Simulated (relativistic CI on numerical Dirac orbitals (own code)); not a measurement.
# Lv LXXII: computed level list

Method of calculation: Dirac-Coulomb-Breit CI, orbitals from a KLI potential per configuration, model QED (radiative potential, 1s self-energy scaled to tabulated hydrogen-like ionisation energies up to Z = 110 and extrapolated), unscaled Slater integrals (own radial code, finite nucleus).

Configurations in the expansion (outside the closed core [Ar] 3d10): 4s²4p⁶4d⁹, 4s²4p⁶4d⁸4f, 4s²4p⁵4d¹⁰, 4s²4p⁵4d⁹4f, 4s4p⁶4d¹⁰, 4s4p⁶4d⁹4f, 4s²4p⁶4d⁸5s, 4s²4p⁶4d⁷4f5s, 4s²4p⁶4d⁸5p, 4s²4p⁶4d⁸5d, 4s²4p⁵4d⁹5s, 4s²4p⁶4d⁷5s², 4s²4p⁶4d⁶4f5s², 4s²4p⁵4d⁷4f5s², 4s4p⁶4d⁷4f5s². Double excitations out of closed p, d and f shells are left out; levels of such configurations are missing from the list, as are those of other unlisted configurations, and high levels can miss mixing partners.

The lowest level is 4s²4p⁶4d⁹ ²D5/2, with 100 % of that term; Hund's rules for 4s²4p⁶4d⁹ give ²D with J = 5/2, in agreement.

```tsv
No.	Configuration	Term	J	E (10³ cm⁻¹)	%	Landé g
1	4s²4p⁶4d⁹	²D	5/2	0.0	100	1.187
2	4s²4p⁶4d⁹	²D	3/2	1458.7	100	0.785
3	4d⁸(1D)4f	²F°	5/2	3183.4	29	1.131
4	4d⁸(3F)4f	⁴P°	3/2	3210.0	35	1.481
5	4d⁸(3F)4f	⁴F°	7/2	3221.5	35	1.117
6	4d⁸(3F)4f	²I°	13/2	3240.8	46	1.057
7	4d⁸(3F)4f	⁴G°	9/2	3262.2	31	1.079
8	4d⁸(1D)4f	²F°	5/2	3273.7	38	1.069
9	4d⁸(3F)4f	⁴H°	11/2	3282.4	34	1.079
10	4d⁸(1D)4f	²G°	7/2	3318.6	34	1.052
11	4d⁸(1D)4f	²D°	3/2	3329.2	47	0.899
12	4d⁸(1D)4f	²H°	9/2	3355.4	37	1.022
13	4d⁸(1D)4f	²P°	1/2	3363.8	50	0.397
14	4d⁸(1S)4f	²F°	5/2	3473.3	56	0.870
15	4d⁸(3F)4f	⁴I°	15/2	3671.5	82	1.163
16	4d⁸(3F)4f	²P°	1/2	3681.6	46	1.300
17	4d⁸(3F)4f	²G°	9/2	3687.3	54	1.155
18	4d⁸(3F)4f	⁴H°	13/2	3709.3	67	1.165
19	4d⁸(3F)4f	²F°	7/2	3741.1	50	1.151
20	4d⁸(1D)4f	²H°	11/2	3743.3	47	1.154
21	4d⁸(1D)4f	²P°	3/2	3794.0	40	1.180
22	4d⁸(1D)4f	²G°	9/2	3805.6	47	1.153
23	4d⁸(1D)4f	²D°	5/2	3836.6	49	1.130
24	4d⁸(3F)4f	⁴G°	11/2	3840.7	50	1.156
25	4s²4p⁶4d⁸4f	²D°	3/2	3879.7	38	1.160
26	4d⁸(1S)4f	²F°	7/2	3949.2	54	1.138
27	4d⁸(3F)4f	²D°	5/2	3984.0	28	1.143
28	4d⁸(1D)4f	²F°	7/2	3989.9	33	1.107
29	4s²4p⁵4d¹⁰	²P°	3/2	4397.0	70	1.335
30	4d⁸(3P)4f	⁴F°	3/2	4609.1	73	0.569
31	4d⁸(3F)4f	⁴D°	1/2	4652.8	41	1.322
32	4d⁸(3F)4f	⁴G°	5/2	4659.3	39	0.833
33	4d⁸(3F)4f	⁴I°	11/2	4675.2	61	0.960
34	4d⁸(3F)4f	⁴H°	9/2	4688.4	48	0.988
35	4d⁸(3P)4f	⁴F°	3/2	4692.1	30	0.983
36	4d⁸(3F)4f	⁴H°	7/2	4695.8	36	0.888
37	4d⁸(1G)4f	²K°	13/2	4709.2	76	0.958
38	4d⁸(3P)4f	²G°	9/2	4736.6	30	0.973
39	4d⁸(1G)4f	²F°	5/2	4753.5	32	1.026
40	4d⁸(3P)4f	²F°	7/2	4779.5	40	1.046
41	4d⁸(3P)4f	⁴D°	1/2	4782.0	59	0.521
42	4d⁸(3P)4f	⁴D°	3/2	4826.9	49	0.946
43	4d⁸(1G)4f	²I°	11/2	4842.5	67	0.970
44	4d⁸(3P)4f	⁴G°	5/2	4842.7	37	0.984
45	4d⁸(3P)4f	⁴G°	7/2	4851.5	48	0.976
```

Energies count from the lowest computed level; ° marks odd parity. Percentages are summed over parent terms; the parents shown are those of the largest component, closed shells are left out there.

The mean weight of the leading LS term, summed over parents, in these 45 levels is 49 %, and that of the leading jj configuration (from the same eigenvectors) 98 %, so jj coupling describes them better and the LS labels are nominal.

At this charge energies of transitions that change n are usually good to better than 1 %, and those within a shell (Δn = 0) to a few per cent.

LS names give the leading component of a level, which can be under half, so a name can repeat, a term be missing and a line seem to break the LS rules.

Cost: the run behind this took 2.3 s on one thread of Intel Xeon Platinum 8375C (Ice Lake). The host was shared, so the time is rough.
